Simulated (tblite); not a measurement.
Species: C6H17NSi.
Numbering: `[CH3:1][CH2:2][C@@:3]([CH3:4])([NH:5][CH3:6])[SiH2:7][CH3:8]` (hydrogens: H9, H10, H11 on C1; H12, H13 on C2; H14, H15, H16 on C4; H17 on N5; H18, H19, H20 on C6; H21, H22 on Si7; H23, H24, H25 on C8)

Computed with GFN2-xTB (tblite), gas phase: L-BFGS steps from a force-field or distance-geometry start until the largest atomic force falls under 0.01 eV/Å.

Step 13: E = -711.5459 eV
```
atom  x, y, z in Å  |  force x, y, z in eV/Å
C1     -1.4689    1.6042    0.6797   -0.029   0.030  -0.019
C2     -0.6370    0.3852    1.0540   -0.030   0.011   0.072
C3      0.0255   -0.3497   -0.1181   -0.045   0.035  -0.014
C4      0.7183   -1.5979    0.4488    0.028  -0.047   0.033
N5     -0.9628   -0.6950   -1.1418   -0.061   0.016  -0.009
C6     -2.0695   -1.5543   -0.7595   -0.040  -0.015   0.000
Si7     1.3309    0.7514   -1.0101    0.028   0.009   0.003
C8      2.6595    1.3367    0.2195   -0.007   0.010  -0.022
H9     -1.9169    2.0310    1.5770    0.000  -0.010  -0.027
H10    -2.2646    1.3371   -0.0094    0.033  -0.038  -0.029
H11    -0.8582    2.3689    0.2084    0.042  -0.014  -0.002
H12     0.1529    0.6948    1.7412    0.023  -0.002   0.032
H13    -1.2723   -0.3157    1.6033   -0.018  -0.017   0.008
H14     1.1654   -2.1774   -0.3566    0.026  -0.051   0.002
H15     1.4999   -1.3198    1.1500    0.037   0.009   0.012
H16     0.0084   -2.2301    0.9810    0.006  -0.027  -0.003
H17    -0.4739   -1.1345   -1.9157   -0.019   0.034  -0.003
H18    -2.6973   -1.6990   -1.6387   -0.009   0.008  -0.011
H19    -2.6727   -1.0706    0.0066    0.025   0.039  -0.005
H20    -1.7790   -2.5477   -0.3870    0.045   0.019  -0.021
H21     1.9798   -0.0787   -2.0427   -0.016   0.010   0.029
H22     0.7051    1.8966   -1.6770   -0.007  -0.036   0.009
H23     3.4065    1.9258   -0.3058   -0.016  -0.017   0.075
H24     2.2377    1.9595    1.0058    0.041  -0.027  -0.063
H25     3.1725    0.5032    0.6962   -0.037   0.072  -0.049
```

Step 14: E = -711.5475 eV
```
atom  x, y, z in Å  |  force x, y, z in eV/Å
C1     -1.4667    1.6019    0.6784   -0.030   0.036  -0.020
C2     -0.6364    0.3840    1.0557   -0.022   0.001   0.063
C3      0.0249   -0.3500   -0.1176   -0.006   0.048  -0.025
C4      0.7195   -1.5978    0.4490    0.018  -0.039   0.025
N5     -0.9640   -0.6912   -1.1424   -0.046   0.002   0.006
C6     -2.0685   -1.5522   -0.7604   -0.057  -0.019   0.011
Si7     1.3298    0.7519   -1.0103   -0.007   0.000   0.014
C8      2.6571    1.3371    0.2188    0.015   0.019  -0.005
H9     -1.9175    2.0305    1.5727   -0.008  -0.004  -0.012
H10    -2.2591    1.3328   -0.0131    0.017  -0.036  -0.037
H11    -0.8543    2.3649    0.2075    0.048   0.001  -0.006
H12     0.1513    0.6920    1.7457    0.044   0.008   0.021
H13    -1.2710   -0.3164    1.6045   -0.048  -0.039   0.016
H14     1.1668   -2.1791   -0.3553    0.024  -0.041   0.005
H15     1.5003   -1.3179    1.1508    0.031   0.005  -0.001
H16     0.0093   -2.2285    0.9816    0.000  -0.044   0.007
H17    -0.4775   -1.1288   -1.9190   -0.007   0.040   0.003
H18    -2.6986   -1.6972   -1.6371   -0.010   0.000  -0.038
H19    -2.6718   -1.0702    0.0055    0.010   0.057   0.025
H20    -1.7772   -2.5446   -0.3871    0.053   0.003  -0.025
H21     1.9767   -0.0826   -2.0397   -0.007   0.014   0.018
H22     0.6989    1.8947   -1.6774    0.007  -0.041   0.009
H23     3.4044    1.9251   -0.3052    0.007   0.005   0.045
H24     2.2413    1.9595    1.0071    0.000  -0.003  -0.051
H25     3.1714    0.5063    0.6965   -0.025   0.025  -0.047
```

Step 15: E = -711.5488 eV
```
atom  x, y, z in Å  |  force x, y, z in eV/Å
C1     -1.4652    1.6005    0.6770   -0.013   0.021  -0.013
C2     -0.6362    0.3831    1.0581   -0.009  -0.009   0.036
C3      0.0241   -0.3496   -0.1173    0.020   0.028  -0.011
C4      0.7207   -1.5982    0.4494    0.002  -0.018   0.007
N5     -0.9658   -0.6879   -1.1428   -0.021  -0.002   0.022
C6     -2.0687   -1.5508   -0.7610   -0.051  -0.010   0.014
Si7     1.3289    0.7525   -1.0101   -0.036  -0.011   0.020
C8      2.6553    1.3376    0.2178    0.025   0.024   0.002
H9     -1.9183    2.0301    1.5689   -0.020   0.007  -0.001
H10    -2.2541    1.3285   -0.0170    0.009  -0.027  -0.039
H11    -0.8500    2.3615    0.2066    0.042   0.008  -0.005
H12     0.1509    0.6897    1.7498    0.042   0.012   0.006
H13    -1.2707   -0.3178    1.6057   -0.060  -0.041   0.018
H14     1.1683   -2.1812   -0.3541    0.017  -0.024   0.014
H15     1.5013   -1.3163    1.1516    0.017  -0.003  -0.016
H16     0.0100   -2.2279    0.9823    0.003  -0.048   0.011
H17    -0.4807   -1.1233   -1.9216   -0.002   0.044   0.010
H18    -2.6999   -1.6956   -1.6365   -0.012  -0.007  -0.047
H19    -2.6709   -1.0688    0.0051   -0.004   0.057   0.041
H20    -1.7747   -2.5419   -0.3877    0.048  -0.009  -0.026
H21     1.9739   -0.0856   -2.0368    0.003   0.014   0.006
H22     0.6938    1.8924   -1.6775    0.013  -0.035   0.004
H23     3.4029    1.9247   -0.3039    0.035   0.032   0.007
H24     2.2442    1.9595    1.0073   -0.040   0.026  -0.026
H25     3.1700    0.5092    0.6959   -0.007  -0.028  -0.035
```

Step 16: E = -711.5500 eV
```
atom  x, y, z in Å  |  force x, y, z in eV/Å
C1     -1.4642    1.5997    0.6755    0.010  -0.003  -0.003
C2     -0.6363    0.3822    1.0610    0.002  -0.017   0.006
C3      0.0235   -0.3491   -0.1170    0.023  -0.010   0.019
C4      0.7218   -1.5989    0.4499   -0.013   0.001  -0.009
N5     -0.9679   -0.6852   -1.1427    0.003   0.001   0.034
C6     -2.0699   -1.5498   -0.7613   -0.029   0.005   0.011
Si7     1.3279    0.7528   -1.0096   -0.043  -0.019   0.023
C8      2.6541    1.3386    0.2170    0.026   0.023   0.002
H9     -1.9193    2.0299    1.5656   -0.029   0.016  -0.001
H10    -2.2498    1.3243   -0.0210    0.009  -0.013  -0.033
H11    -0.8456    2.3587    0.2058    0.027   0.006   0.000
H12     0.1512    0.6880    1.7534    0.023   0.008  -0.010
H13    -1.2717   -0.3198    1.6071   -0.051  -0.025   0.012
H14     1.1701   -2.1836   -0.3527    0.007  -0.005   0.022
H15     1.5025   -1.3150    1.1519    0.001  -0.011  -0.027
H16     0.0108   -2.2284    0.9831    0.012  -0.042   0.011
H17    -0.4835   -1.1177   -1.9237   -0.002   0.044   0.016
H18    -2.7013   -1.6945   -1.6368   -0.010  -0.009  -0.036
H19    -2.6701   -1.0665    0.0055   -0.012   0.040   0.041
H20    -1.7715   -2.5398   -0.3888    0.029  -0.010  -0.024
H21     1.9716   -0.0878   -2.0342    0.010   0.012  -0.003
H22     0.6898    1.8897   -1.6776    0.013  -0.022  -0.004
H23     3.4024    1.9250   -0.3025    0.053   0.049  -0.023
H24     2.2459    1.9600    1.0068   -0.067   0.045  -0.004
H25     3.1686    0.5112    0.6947    0.006  -0.063  -0.021
```

**Question.** Estimate the geometry and energy of step 17. (The exact step hangs on the optimiser's Hessian estimate; all steps are aligned on step 16, rigid shifts and turns removed.)

**Answer.** E = -711.5511 eV, largest force 0.088 eV/Å
```
atom  x, y, z in Å  |  force x, y, z in eV/Å
C1     -1.4631    1.5989    0.6741    0.027  -0.025   0.007
C2     -0.6365    0.3810    1.0640    0.006  -0.020  -0.017
C3      0.0232   -0.3488   -0.1163    0.010  -0.046   0.046
C4      0.7226   -1.5998    0.4503   -0.022   0.009  -0.015
N5     -0.9698   -0.6826   -1.1421    0.018   0.007   0.040
C6     -2.0716   -1.5486   -0.7613    0.000   0.019   0.005
Si7     1.3264    0.7528   -1.0088   -0.027  -0.021   0.025
C8      2.6536    1.3400    0.2162    0.023   0.021   0.001
H9     -1.9209    2.0300    1.5624   -0.031   0.019  -0.011
H10    -2.2454    1.3201   -0.0254    0.018   0.005  -0.021
H11    -0.8410    2.3562    0.2052    0.007  -0.003   0.010
H12     0.1520    0.6866    1.7567   -0.003  -0.001  -0.023
H13    -1.2736   -0.3219    1.6087   -0.028   0.000   0.002
H14     1.1719   -2.1861   -0.3510   -0.003   0.010   0.022
H15     1.5037   -1.3140    1.1516   -0.012  -0.017  -0.031
H16     0.0118   -2.2299    0.9841    0.022  -0.031   0.008
H17    -0.4861   -1.1117   -1.9254   -0.004   0.040   0.021
H18    -2.7028   -1.6936   -1.6378   -0.001  -0.006  -0.010
H19    -2.6697   -1.0635    0.0066   -0.014   0.010   0.026
H20    -1.7679   -2.5379   -0.3904    0.002  -0.003  -0.021
H21     1.9697   -0.0896   -2.0319    0.013   0.012  -0.007
H22     0.6863    1.8869   -1.6778    0.010  -0.008  -0.013
H23     3.4029    1.9263   -0.3015    0.053   0.051  -0.037
H24     2.2462    1.9613    1.0061   -0.073   0.048   0.005
H25     3.1674    0.5120    0.6929    0.011  -0.070  -0.012
```

The energy changes by -0.0011 eV. The first-order estimate −F·Δx gives -0.0015 eV and the mean of the old and new forces, exact on a quadratic surface, -0.0011 eV. The step makes an angle of 65° with the force vector and moves no atom by more than 0.008 Å.

What follows is the cost of the whole relaxation. The run took 0.88 s of wall time on Arm Neoverse V1, one thread, on a shared host.
